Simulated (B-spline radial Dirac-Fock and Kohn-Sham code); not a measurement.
**Hs²⁺: non-radiative channels of the M5 vacancy**

System: the Hs²⁺ ion in the configuration [Rn] 5f14 6d5 7s1 (predicted ground configuration).

These are calculated numbers from a radial atomic solver; the model is independent-particle radiative and Coulomb Auger rates from relativistic LDA hole-state orbitals, with Dirac-Fock energies. Kinetic energies are configuration averages from the vacuum level; the two-hole energies are estimated from single-hole states.

```
transition  kinetic energy (eV)  width (meV)  share (%)
   M5-N1N5               1535.1          154        2.9
   M5-N3N5               2369.6          199        3.8
   M5-N4N5               2726.5          293        5.6
   M5-N5N5               2828.0          315        6.0
   M5-N4N7               3230.1          182        3.4
   M5-N5N6               3302.7          291        5.5
   M5-N5N7               3334.0          470        8.9
   M5-N6N7               3805.2          871       16.5
   M5-N7N7               3835.1          589       11.1
   M5-N7O7               4655.7          151        2.9
```

The listed channels hold 67 % of the non-radiative rate. Summed by principal shells, of 5.28 eV in all: MNN 73.5 %, MNO 23.2 %, MOO 1.8 %, MNP 1.3 %.
